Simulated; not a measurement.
Results of a calculation; reference values are marked as such.
Question: Isoelectronic series with 1 electrons, all held in the configuration 1s1, which need not be the ground one along the series. Code: a radial shooting solver on a logarithmic mesh with Libxc functionals. Model: scalar-relativistic Kohn-Sham, LDA (Slater exchange, Perdew-Wang correlation), spin-polarised, spherical densities, point nucleus; open shells are filled with parallel spins first (spin-orbit coupling, left out, can overturn this in heavy ions). Total energies (hartree) and mean radii <r> (bohr):

ion,E (hartree),1s up
Sn49+,-1292.39348,0.02866
Ce57+,-1762.3039,0.02427
Dy65+,-2318.4393,0.02088
W73+,-2969.9046,0.01815
Pb81+,-3729.0859,0.01588
Cf97+,-5647.8422,0.01225
Sg105+,-6871.8551,0.01071
Fl113+,-8351.9872,0.009263

Estimate the row of Th89+.

Answer: E (hartree) -4613.3095; 1s up 0.01395.

Run times: 9 timed runs behind this needed 0.02 to 0.03 s of wall time each (median 0.02 s), on one thread (processor not recorded).
